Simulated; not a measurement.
An input meant for ZrCp*H3 (C10H18Zr) (charge 0, triplet).

```yaml
crystal:
  periodic: [false, false, false]
  atoms:
    - {symbol: Zr, position_ang: [-0.004633, -0.015217, -1.852327]}
    - {symbol: C, position_ang: [-1.518189, -2.232317, 0.484709]}
    - {symbol: C, position_ang: [-0.681501, -1.001428, 0.314683]}
    - {symbol: C, position_ang: [0.749318, -0.951831, 0.306497]}
    - {symbol: C, position_ang: [1.643105, -2.152250, 0.286390]}
    - {symbol: C, position_ang: [1.151730, 0.418421, 0.291417]}
    - {symbol: C, position_ang: [2.549641, 0.950181, 0.368885]}
    - {symbol: C, position_ang: [-0.036357, 1.225470, 0.287149]}
    - {symbol: C, position_ang: [-0.056602, 2.721485, 0.352855]}
    - {symbol: C, position_ang: [-1.162422, 0.347303, 0.300642]}
    - {symbol: C, position_ang: [-2.607559, 0.736377, 0.277914]}
    - {symbol: H, position_ang: [-1.668850, -2.447575, 1.558443]}
    - {symbol: H, position_ang: [-1.044182, -3.113825, 0.030706]}
    - {symbol: H, position_ang: [-2.510045, -2.118248, 0.025212]}
    - {symbol: H, position_ang: [2.687522, -1.877884, 0.084543]}
    - {symbol: H, position_ang: [1.332091, -2.878417, -0.484051]}
    - {symbol: H, position_ang: [1.612318, -2.682710, 1.254513]}
    - {symbol: H, position_ang: [2.681952, 1.848131, -0.252862]}
    - {symbol: H, position_ang: [2.798360, 1.232755, 1.407621]}
    - {symbol: H, position_ang: [3.287119, 0.208828, 0.033076]}
    - {symbol: H, position_ang: [0.725074, 3.170611, -0.277913]}
    - {symbol: H, position_ang: [0.121827, 3.065654, 1.387372]}
    - {symbol: H, position_ang: [-1.019933, 3.131004, 0.020592]}
    - {symbol: H, position_ang: [-2.737016, 1.805926, 0.063282]}
    - {symbol: H, position_ang: [-3.087619, 0.524179, 1.249558]}
    - {symbol: H, position_ang: [-3.169663, 0.171382, -0.484968]}
    - {symbol: H, position_ang: [1.797969, -0.143544, -2.361787]}
    - {symbol: H, position_ang: [-0.828129, 1.591005, -2.370050]}
    - {symbol: H, position_ang: [-1.005315, -1.533479, -2.302092]}
basis:
  gaussian: {orbitals: def2-SVP}
magnetization: {spin_polarized: true, initial_magnetization: 2}
hamiltonian: {xc: {name: HF}}
correlation: {active_space: {window: {electrons: 3, orbitals: 2}}}
```

```sh
$ dft run in.yaml --threads 2 --pin off --events-out ev --progress --plain --max-ram 32768MiB --backend cuda --devices 0, --max-vram 18GiB
```

Problem. Predict how the program answers.

Solution. The input was rejected before any iteration.
```
Error: invalid value for `correlation.active_space`: it starts from restricted Hartree–Fock orbitals; set hamiltonian.xc: hf without magnetization.spin_polarized
```

The run behind this (29 atoms in its input) lasted 0.05 s of wall time on one NVIDIA H100 GPU, with 2 threads of AMD EPYC 7R13. The host and GPU were shared, and the program was a development build.
